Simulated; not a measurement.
A set of 12 reactions (group exchange), with CCSD(T)/CBS values in kJ/mol:

| reaction | ΔE |
| --- | --- |
| `C[O][Ga]([NH2])[F]` + `C/C=[CH]\[GaH2]` → `C[O][Ga]([F])[GaH2]` + `C/C=C/N` | 38.7 |
| `N[AsH]N[SiH3]` + `[GaH3]` → `N[AsH][GaH2]` + `N[SiH3]` | -55.5 |
| `C[NH][Zr]([Cl])([NH]C)[NH]C` + `FCC1CO1` → `C[NH][Zr]([F])([NH]C)[NH]C` + `ClCC1CO1` | -22.4 |
| `F/C=N\C[SeH]` + `[F][AlH][F]` → `[F][Al]([F])[SeH]` + `C/N=C\F` | -160.5 |
| `O[SiH]1C=C1[SeH]` + `[Cl][SnH]([Cl])[Cl]` → `[Cl][Sn]([Cl])([Cl])[SeH]` + `O[SiH]1C=C1` | -105.2 |
| `FC([SiH3])(Cl)Cl` + `C=C(Cl)[TeH]` → `C=C([SiH3])[TeH]` + `FC(Cl)(Cl)Cl` | -0.1 |
| `[F][InH][CH2]BS` + `C=C` → `C=C[CH2][InH][F]` + `BS` | 69.4 |
| `F[C]1([GeH3])O[SiH2]1` + `CN(N)c1ccccc1` → `C[N]([GeH3])c1ccccc1` + `NC1(F)O[SiH2]1` | -155.9 |
| `[OH][Zr]([OH])([OH])[c]1ccccc1` + `c1ccccc1` → `[OH][Zr]([OH])([c]1ccccc1)[c]1ccccc1` + H₂O | 164.0 |
| `C[CH](C)[SnH2][CH](C)C` + `CC(C)C(C)C(C)C` → `C[CH](C)[SnH]([CH](C)C)[CH](C)C` + `CCC(C)C` | -27.2 |
| `CCCC(O)CC` + CH₄ → `CCC(O)CC` + `CC` | 9.2 |
| `[F][AlH][NH]C[SiH3]` + `N[CH2][ZnH]` → `N[CH]([SiH3])[ZnH]` + `C[NH][AlH][F]` | -7.8 |

Gas-phase electronic energies from the program, PBE0-D4/def2-TZVP geometries. CCSD(T)/CBS adds triple-zeta CCSD(T) − MP2 to the extrapolated MP2 energy (def2 sets, frozen cores). This one scheme is used for every species. Double bonds are as drawn, so ΔE can hold a change between cis and trans. Functionals use def2-TZVPP. B3LYP here is the variant with VWN-RPA as its local correlation; programs differ in this. Elements past krypton have def2 core potentials. For As, Ga, Ge, In, Se, Sn, Te, Zr outer-core shells are correlated without core-valence functions, which leaves a few kJ/mol of doubt a bond. Scalar relativity is left out up to krypton. Each species was taken in one conformer, which may not be the lowest.

**Question.** Give the mean, mean absolute and largest difference (level minus CCSD(T)/CBS, kJ/mol) for: PBE-D4, r2SCAN-D4, PBE0-D4, B3LYP-D4, ωB97X-V, B2PLYP, PBE, r2SCAN, PBE0, MP2/def2-TZVPP, SCS-MP2/def2-TZVPP, HF/def2-QZVPP, SCS-MP2/def2-QZVPP, HF/CBS(def2). (Estimate.)

**Answer.** The calculation gave: 
| level | mean | mean absolute | largest |
| --- | --- | --- | --- |
| PBE-D4 | -1.1 | 8.0 | -35.0 |
| r2SCAN-D4 | 0.4 | 5.6 | -19.8 |
| PBE0-D4 | -0.9 | 5.4 | -26.0 |
| B3LYP-D4 | 0.2 | 5.8 | -22.7 |
| ωB97X-V | 3.0 | 6.5 | 13.3 |
| B2PLYP | 0.9 | 5.0 | 12.3 |
| PBE | -1.1 | 9.7 | -37.4 |
| r2SCAN | 0.5 | 6.4 | -20.2 |
| PBE0 | -0.7 | 7.4 | -28.0 |
| MP2/def2-TZVPP | 1.1 | 4.6 | -9.8 |
| SCS-MP2/def2-TZVPP | 2.0 | 4.6 | 12.4 |
| HF/def2-QZVPP | 2.0 | 10.0 | 28.8 |
| SCS-MP2/def2-QZVPP | 1.0 | 3.3 | 9.7 |
| HF/CBS(def2) | 2.0 | 10.0 | 28.9 |

The largest T1 diagnostic in the set is 0.016, for `C[NH][Zr]([F])([NH]C)[NH]C` (customary mark 0.02).

CCSD(T)/CBS is a level of theory with its own doubt, and the functionals carry their triple-zeta basis error, so these figures describe this set and don't rank the functionals.

Wall-clock times of runs on species here (3 to 32 atoms): PBE-D4/def2-TZVPP single point (48 runs), 0.25 to 20 s each on 2 to 11 threads, plus one NVIDIA H100 GPU for 12 of the runs; B3LYP-D4/def2-TZVPP single point (48 runs), 0.25 to 17 s each on 2 to 11 threads, plus one NVIDIA H100 GPU for 12 of the runs; wB97X-V/def2-TZVPP single point (48 runs), 0.5 to 19 s each on 2 to 11 threads, plus one NVIDIA H100 GPU for 12 of the runs; CCSD(T)/def2-QZVPP single point (8 runs), 1.4 s to 4.8 min each on 2 to 4 threads, plus one NVIDIA H100 GPU for 2 of the runs; PBE0-D4/def2-TZVP relaxation (48 runs), 0.8 s to 1.7 min each on 2 to 11 threads, plus one NVIDIA H100 GPU for 14 of the runs; PBE0-D4/def2-TZVP vibrational analysis (33 runs), 0.8 s to 4.6 min each on 2 to 4 threads, plus one NVIDIA H100 GPU for one of the runs. They ran on various AMD EPYC, Arm Neoverse and Intel Xeon processors (where recorded). Some hosts and some GPUs were shared, and the program was a development build.
